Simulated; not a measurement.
Calculated with an electronic-structure code (gas phase, PBE0-D4/def2-TZVP geometries, no zero-point term in ΔE). CCSD(T)/CBS adds triple-zeta CCSD(T) − MP2 to the extrapolated MP2 energy (def2 sets, frozen cores). DFT in def2-TZVPP. Each species was taken in one conformer, which may not be the lowest.

Consider the ligand exchange at the Si–N bond: `CN([SiH2]Cl)[SiH2]Cl` + `S[SiH](Cl)Cl` → `Cl[SiH2]S[SiH](Cl)Cl` + `CN[SiH2]Cl`.

`CN([SiH2]Cl)[SiH2]Cl`:

Cartesian coordinates in Å:
```
C 0.754 -1.282 0.281
N 0.060 -0.017 0.017
Si 0.172 0.652 -1.556
Cl -0.936 -0.417 -2.930
Si -0.911 0.636 1.272
Cl 0.263 1.274 2.840
H 1.182 -1.284 1.287
H 1.579 -1.420 -0.422
H 0.081 -2.139 0.186
H -0.357 2.030 -1.528
H 1.572 0.571 -2.031
H -1.802 -0.398 1.846
H -1.655 1.795 0.739
```

`S[SiH](Cl)Cl`:

```xyz
6

S     1.704    0.225   -0.138
Si   -0.344   -0.138    0.237
Cl   -0.553   -0.091    2.261
Cl   -1.540    1.277   -0.621
H     1.539    0.172   -1.473
H    -0.805   -1.445   -0.266
```

`Cl[SiH2]S[SiH](Cl)Cl`:

```xyz
9

Cl   -1.509    0.753   -2.125
Si   -1.061   -0.871   -0.964
S     1.008   -0.964   -0.448
Si    1.234    0.602    0.959
Cl    1.099    2.443    0.098
Cl   -0.153    0.502    2.452
H    -1.907   -0.813    0.243
H    -1.288   -2.096   -1.757
H     2.578    0.445    1.541
```

`CN[SiH2]Cl`:

Cartesian coordinates in Å:
```
C 1.312 -0.092 0.513
N -0.042 0.426 0.529
Si -1.176 0.144 -0.702
Cl -1.843 -1.816 -0.839
H 1.398 -1.087 0.965
H 1.993 0.585 1.035
H 1.659 -0.168 -0.520
H -0.393 0.608 1.456
H -2.368 0.975 -0.428
H -0.541 0.424 -2.009
```

CCSD(T)/CBS gives +0.6 kcal/mol.

Question: Another level gave -0.6 kcal/mol. Which?
A. B2PLYP/def2-TZVPP
B. PBE0-D4/def2-TZVPP
C. r2SCAN/def2-TZVPP
D. CCSD/def2-TZVPP

Answer: C. r2SCAN -0.6, PBE0-D4 -1.6, CCSD/def2-TZVPP 2.1, B2PLYP 0.7 kcal/mol.

Largest T1 diagnostic among the species: 0.010.

CCSD(T)/CBS has its own doubt, a few kJ/mol and more with outer-core shells, so smaller differences from it don't rank the levels.

Wall times of runs on species here (6 to 13 atoms): PBE0-D4/def2-TZVPP single point (4 runs), 2.9 to 8.5 s each on 2 threads, plus one NVIDIA H100 GPU for 2 of the runs; CCSD(T)/def2-TZVPP single point (4 runs), 3.9 to 95 s each on 2 threads, plus one NVIDIA H100 GPU for 2 of the runs; PBE0-D4/def2-TZVP relaxation (4 runs), 17 to 63 s each on 2 threads, plus one NVIDIA H100 GPU for 2 of the runs; PBE0-D4/def2-TZVP vibrational analysis (2 runs), 68 s to 2.5 min each on 2 threads. The processor was AMD EPYC 7R13 (where recorded). Some hosts and some GPUs were shared, and the program was a development build.
